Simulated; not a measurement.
Reaction (hydrogenolysis of the Si–N bond): `CO[SiH](N)F` + H₂ → `CO[SiH2]F` + NH₃

Isolated molecules relaxed with PBE0-D4/def2-TZVP; ΔE leaves out vibrations. CBS: MP2 limit from def2 TZ/QZ plus the TZ coupled-cluster correction, frozen cores. This one scheme is used for every species. DFT in def2-TZVPP. B3LYP here is the variant with VWN-RPA as its local correlation; programs differ in this. HSE06 is defined as in plane-wave codes. Each species was taken in one conformer, which may not be the lowest.

| level | ΔE (kJ/mol) | difference from CCSD(T)/CBS |
| --- | --- | --- |
| LDA (SPW92) | 58.9 | 4.8 |
| PBE-D4 | 51.0 | -3.1 |
| revPBE-D4 | 54.4 | 0.3 |
| BLYP-D4 | 54.0 | -0.1 |
| r2SCAN-D4 | 58.9 | 4.8 |
| B97M-V | 53.3 | -0.8 |
| PBE0-D4 | 51.8 | -2.3 |
| B3LYP-D4 | 54.1 | 0.0 |
| r2SCANh-D4 | 58.6 | 4.5 |
| r2SCAN0-D4 | 58.1 | 4.0 |
| HSE06-D4 | 51.5 | -2.6 |
| BHLYP-D4 | 54.7 | 0.6 |
| CAM-B3LYP-D4 | 55.2 | 1.1 |
| ωB97X-V | 53.0 | -1.1 |
| ωB97M-V | 56.0 | 1.9 |
| B2PLYP | 50.6 | -3.5 |
| PBE-QIDH | 52.9 | -1.2 |
| PBE | 46.0 | -8.1 |
| revPBE | 40.6 | -13.5 |
| PBE0 | 47.5 | -6.6 |
| B3LYP | 46.1 | -8.0 |
| r2SCANh | 57.1 | 3.0 |
| r2SCAN0 | 56.5 | 2.4 |
| HSE06 | 47.5 | -6.6 |
| BHLYP | 48.6 | -5.5 |
| CAM-B3LYP | 50.8 | -3.3 |
| LC-ωPBE | 51.3 | -2.8 |
| HF/def2-SVP | 36.9 | -17.2 |
| MP2/def2-SVP | 49.4 | -4.7 |
| CCSD(T)/def2-SVP | 42.4 | -11.7 |
| HF/def2-TZVPP | 42.3 | -11.8 |
| MP2/def2-TZVPP | 56.9 | 2.8 |
| SCS-MP2/def2-TZVPP | 51.7 | -2.4 |
| CCSD/def2-TZVPP | 49.3 | -4.8 |
| CCSD(T)/def2-TZVPP | 51.6 | -2.5 |
| HF/def2-QZVPP | 42.6 | -11.5 |
| MP2/def2-QZVPP | 58.4 | 4.3 |
| SCS-MP2/def2-QZVPP | 53.3 | -0.8 |
| HF/CBS(def2) | 42.6 | -11.5 |
| CCSD/CBS(def2) | 51.8 | -2.3 |
| CCSD(T)/CBS | 54.1 | 0 |

**Question.** What do rigid-rotor, harmonic-oscillator terms from PBE0-D4/def2-TZVP frequencies (298.15 K, 1 bar) make of the CCSD(T)/CBS value? (An estimate is asked.)

**Answer.** The program gave: ΔZPE = +17.3 kJ/mol, ΔH = +67.8 kJ/mol, ΔS = 25 J/(mol·K), ΔG = +60.4 kJ/mol.

Largest T1 diagnostic among the species: 0.011.

The D4 term adds +7.9 kJ/mol with B3LYP and +4.3 kJ/mol with PBE0; it sums over pairs of atoms, weighted by their polarisabilities, and B3LYP, whose exchange is more repulsive, gets the larger term. From BLYP to BHLYP (50 % exact exchange), in def2-TZVPP and without D4, ΔE moves by +5.3 kJ/mol.

CCSD(T)/CBS has its own doubt, a few kJ/mol and more with outer-core shells, so smaller differences from it don't rank the levels.

Wall-clock times of runs on species here (2 to 11 atoms): LC-wPBE/def2-TZVPP single point, 0.75 s on 2 threads; revPBE-D4/def2-TZVPP single point (4 runs), 0.1 to 8.5 s each on 2 to 4 threads; r2SCAN0-D4/def2-TZVPP single point (4 runs), 0.15 to 6 s each on 2 to 4 threads; r2SCAN-D4/def2-TZVPP single point (4 runs), 0.2 to 6 s each on 2 to 4 threads; CCSD(T)/def2-QZVPP single point (2 runs), 0.15 to 10 s each on 2 threads; PBE0-D4/def2-TZVP vibrational analysis (4 runs), 0.15 s to 2.1 min each on 2 to 4 threads. The processor was AMD EPYC 7R13 (where recorded). Some hosts were shared, and the program was a development build.
